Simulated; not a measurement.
Consider the cleavage of the Al–Si bond: `F[SiH](F)[AlH2]` + `OCS` → `[AlH2][O]CS` + `F[SiH2]F`.

Calculated with an electronic-structure code (gas phase, PBE0-D4/def2-TZVP geometries, no zero-point term in ΔE). CCSD(T)/CBS adds triple-zeta CCSD(T) − MP2 to the extrapolated MP2 energy (def2 sets, frozen cores). This one scheme is used for every species. DFT in def2-TZVPP. One conformer a species, not always the lowest. Close contacts that the SMILES don't draw, and that count in the energies: S···Al 2.54 Å in `[AlH2][O]CS`.

```csv
species,B2PLYP energy (Eh)
`F[SiH](F)[AlH2]`,-733.28329
`OCS`,-513.76055
`[AlH2][O]CS`,-756.72641
`F[SiH2]F`,-490.38789
```

(1) Work out ΔE.

Largest T1 diagnostic among the species: 0.012.

## Answers

(1) ΔE = (-756.72641) + (-490.38789) − (-733.28329) − (-513.76055) = -0.07046 Eh = -185.0 kJ/mol. CCSD(T)/CBS gives -183.7 kJ/mol.

In def2-TZVPP, CCSD(T) changes the Hartree–Fock value by −8.0 kJ/mol (the triples alone add −3.7 kJ/mol) and MP2 changes it by −20.3 kJ/mol. Leaving LDA and LC-ωPBE aside and taking each functional with its dispersion term where it has one, the values, not all of them listed here, spread over 21.7 kJ/mol, from r2SCAN-D4 to PBE-D4. LDA lies −13.1 kJ/mol from PBE without D4. From BLYP to BHLYP (50 % exact exchange), in def2-TZVPP and without D4, ΔE moves by −10.4 kJ/mol.

Wall-clock times of runs on species here (5 to 9 atoms): PBE-D4/def2-TZVPP single point (4 runs), 0.55 to 6.6 s each; PBE0-D4/def2-TZVP vibrational analysis (4 runs), 4.1 s to 3.9 min each. They ran on 2 to 4 threads of various AMD EPYC, Arm Neoverse and Intel Xeon processors. The hosts were shared with other jobs. The program was a development build.
